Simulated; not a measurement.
The same redistribution along the group F, Cl, Br.

Isolated molecules relaxed with PBE0-D4/def2-TZVP; ΔE leaves out vibrations. CCSD(T)/CBS adds triple-zeta CCSD(T) − MP2 to the extrapolated MP2 energy (def2 sets, frozen cores). Double bonds are as drawn, so ΔE can hold a change between cis and trans. DFT in def2-TZVPP. For Br outer-core shells are correlated without core-valence functions, which leaves a few kJ/mol of doubt a bond. Scalar relativity is left out up to krypton. Each species was taken in one conformer, which may not be the lowest.

```tsv
reaction	B2PLYP (kcal/mol)	MP2/CBS(def2) (kcal/mol)	CCSD(T)/CBS(def2) (kcal/mol)
`BC(F)[SiH3]` + `B/C(O)=C(/O)[SiH3]` → `B/C(O)=C(/B)[SiH3]` + `OC(F)[SiH3]`	0.6	0.6	0.6
`BC([SiH3])Cl` + `B/C(O)=C(/O)[SiH3]` → `B/C(O)=C(/B)[SiH3]` + `OC([SiH3])Cl`	7.2	8.2	7.7
`BC([SiH3])Br` + `B/C(O)=C(/O)[SiH3]` → `B/C(O)=C(/B)[SiH3]` + `OC([SiH3])Br`	8.2	9.7	9.1
```

Largest T1 diagnostic: 0.015, for `B/C(O)=C(/O)[SiH3]`.

Wall-clock times of runs on species here: PBE0-D4/def2-TZVP vibrational analysis (5 runs), 2.1 to 4.4 min each. They ran on 2 to 4 threads of various Arm Neoverse and Intel Xeon processors. Shared hosts; development build.
